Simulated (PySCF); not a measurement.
Precursor series metal swap MX4 CH3. Isolated molecules, 0 K electronic values unless said otherwise. One relaxed conformer stands for each flexible species; it need not be the lowest. In the def2 sets, heavy atoms carry core potentials. All members: neutral, multiplicity 1. Level: TPSSh-D3(BJ)/def2-TZVP // TPSS-D3(BJ)/def2-SVP (PySCF), beside PBE-D3(BJ)/def2-TZVP // TPSS-D3(BJ)/def2-SVP (PySCF) at the same geometries.  Orbital energies are measured against the vacuum level.

| species | LUMO, PBE (eV) | LUMO, TPSSh-D3(BJ) (eV) |
|---|---|---|
| [Mo(=O)2(CH3)2] | -3.66 | -3.29 |
| [W(=O)2(CH3)2] | -3.30 | -2.92 |
| [Nb(=O)(CH3)3] | -2.57 | withheld |
| [Ta(=O)(CH3)3] | -2.23 | -1.79 |
| [Zr(CH3)4] | -1.83 | -1.29 |
| [Hf(CH3)4] | -1.40 | -0.88 |

Question: Fit y = a + b·x, y being the LUMO at the first level, to the 5 complete rows by least squares, with x = the PBE value in eV. Give a, b and the rms residual, and predict the withheld value.

Answer: Means of the 5 rows: x̄ = -2.484, ȳ = -2.034 eV. Σ(x − x̄)² = 3.7161 and Σ(x − x̄)(y − ȳ) = 3.9995, so b = 1.076 and a = ȳ − b·x̄ = 0.639 eV. The rms residual is 0.024 eV. At x = -2.57 the line gives -2.13 eV. The run for [Nb(=O)(CH3)3] gave -2.12 eV, so the line is off by 0.01 eV, within twice the rms residual.

Codes: PySCF.
